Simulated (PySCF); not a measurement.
# NMR problem set

One conformer, rapidly exchanging positions averaged, gas phase, non-relativistic Hamiltonian. Geometry from GFN2-xTB; shieldings: GIAO PBE0/pcSseg-1; PySCF 2.14.0 with density-fitted response routines.

δ = σ(ref) − σ, references computed at the same level: 1H and 13C against TMS. Where no couplings were computed, multiplicities follow the n + 1 count of equivalent neighbours, and m marks all less simple cases (inequivalent or close neighbours, rings, F or P nearby). Shifts are as computed. Against solution values, carbons near 30 ppm lie about +3 ppm off and those near 130 ppm about +5 ppm. Of 1211 compounds with measured shifts, 218 miss one by over three times the rms of a fit or turn the order of signals round; such compounds aren't used in these exercises. OH and NH positions are gas-phase values without hydrogen bonding to other molecules.

(1) C4H9N3Si. 1H NMR (400 MHz, computed): δ 6.15 (m, 1H), 6.10 (m, 1H), 2.02 (s, 3H), 0.75 (br s, 4H). 13C{1H} NMR (computed): δ 151.6, 137.8, 126.4, 24.2. Identify the compound.

(2) C4H9N3Si. 1H NMR (300 MHz, computed): δ 7.78 (s, 1H), 4.58 (q, 2H), 4.55 (s, 3H), 1.46 (t, 3H). 13C{1H} NMR (computed): δ 146.6 (CH), 140.2 (C), 51.4 (CH2), 19.5 (CH3). Identify the compound.

## Answers

(1) `N[Si](C(=C)C)(N)C#N`. Rings plus π bonds: 3 (no ring in the answer). 4 carbon signals for 4 carbons: no two carbons are equivalent. Carbon types of the structure: 2 × C, 1 × CH2, 1 × CH3, leaving 4 H on heteroatoms. δC 151.6: fully substituted alkene carbon; the olefinic region. δC 137.8: terminal =CH2 carbon; as expected for a trigonal carbon in a double bond. δC 126.4: nitrile carbon; this is the usual window of a C≡N carbon, which has no attached hydrogen. δH 0.75: hydrogen on a nitrogen bonded to Si; labile proton, position sensitive to the medium.

This is the structure that produced the data.

(2) SMILES CCn1ncc([SiH3])n1. The formula gives 3 degrees of unsaturation (1 ring in the answer). 4 carbon signals for 4 carbons: no two carbons are equivalent. Carbon types of the structure: 1 × C, 1 × CH, 1 × CH2, 1 × CH3, leaving 3 H on heteroatoms. δC 146.6: aromatic CH next to a ring nitrogen; the adjacent pyridine-type nitrogen withdraws density from it. δC 140.2: substituted aromatic carbon next to a ring nitrogen. δC 51.4: sp3 CH2 bonded to N; the inductive effect lowers its shielding. δC 19.5: methyl carbon; aliphatic region, no heteroatom directly attached.

The data come from this structure; uniqueness wasn't tested.

Cost: of two timed runs behind this (PBE0/pcSseg-1 NMR shielding; inputs of 17 atoms), the shorter needed 22 s of wall time and the longer 52 s, on one thread (processor not recorded).
